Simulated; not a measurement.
Trend from Tl+ to U+: ionisation energy by Delta-SCF between NIST ground configurations, and size. All-electron calculation, Dirac Kohn-Sham, BLYP, spin-unpolarised, spherical densities, point nucleus; open shells fill j = l - 1/2 first. Program: a radial shooting solver on a logarithmic mesh with Libxc functionals.

| species | configuration | IE (eV) | NIST (eV) | kind | -e(HOMO) (eV) | outermost | <r> outermost (bohr) |
|---|---|---|---|---|---|---|---|
| Tl+ | [Hg] | 20.817 | 20.428 | exp. | 16.303 (6s1/2) | 6s1/2 | 2.40 |
| Pb+ | [Hg] 6p1 | 14.862 | 15.032 | exp. | 10.928 (6p1/2) | 6p1/2 | 2.80 |
| Bi+ | [Hg] 6p2 | 16.623 | 16.703 | exp. | 12.480 (6p1/2) | 6p1/2 | 2.61 |
| Po+ | [Hg] 6p3 | 15.665 | 19 | semi-emp. | 11.733 (6p3/2) | 6p3/2 | 2.76 |
| At+ | [Hg] 6p4 | 17.294 | 17.88 | semi-emp. | 13.164 (6p3/2) | 6p3/2 | 2.59 |
| Rn+ | [Hg] 6p5 | 18.901 | 19.0 | theory | 14.578 (6p3/2) | 6p3/2 | 2.45 |
| Fr+ | [Rn] | 20.495 | 22 | semi-emp. | 15.985 (6p3/2) | 6p3/2 | 2.33 |
| Ra+ | [Rn] 7s1 | 10.196 | 10.147 | exp. | 7.693 (7s1/2) | 7s1/2 | 4.30 |
| Ac+ | [Rn] 7s2 | 11.866 | 11.75 | semi-emp. | 9.133 (7s1/2) | 7s1/2 | 3.94 |
| Th+ | [Rn] 6d1 7s2 | 12.048 | 12.1 | exp. | 9.609 (6d3/2) | 7s1/2 | 3.74 |
| Pa+ | [Rn] 5f2 7s2 | 12.776 | 11.9 | semi-emp. | 9.409 (5f5/2) | 7s1/2 | 3.77 |
| U+ | [Rn] 5f3 7s2 | 12.232 | 11.6 | exp. | 9.794 (7s1/2) | 7s1/2 | 3.70 |

Reference values: NIST Atomic Spectra Database (exp. = measured, semi-emp. = semi-empirical, theory = theoretical value adopted there). Spin polarisation and multiplet splitting are left out, so open shells lie too high by an amount that depends on their filling.

Beside tabulated values, note that spin-unpolarised runs miss the spin-polarisation part of the exchange energy of open shells.

Run times: 24 timed runs behind this needed 0.18 to 0.23 s of wall time each (median 0.19 s), on one thread (processor not recorded).
